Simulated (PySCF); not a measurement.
Zn(NH2)(SMe) (CH₅NSZn), SMILES C[S][Zn][NH2].

Geometry optimised at ωB97X-D3(BJ)/def2-SVP. The structure was generated by enumeration; whether it is a known compound was not checked. One conformer was computed; it need not be the lowest.

Two levels are set side by side: PBE/def2-TZVP (PySCF) and M06-2X/def2-TZVP (PySCF). Same geometry, gas phase. Differences are taken from unrounded values.

```tsv
quantity	M06-2X	PBE	PBE minus M06-2X
orbital gap (eV)	7.79	4.11	-3.67
highest occupied level (eV)	-7.80	-5.47	2.33
lowest empty level (eV)	-0.01	-1.36	-1.34
dipole moment (D)	2.22	2.15	-0.07
mean polarisability (bohr³)	62.8	68.3	5.5
```

PBE's occupied levels lie high since its potential decays too fast outside the molecule; exact exchange lowers them and widens the gap. Loosely held outer electrons make PBE densities more polarisable. Differences between two approximate levels are no errors against the true value.

Rough cost on one machine, each run with all the roots and properties that it gave: M06-2X against PBE about 3 times.
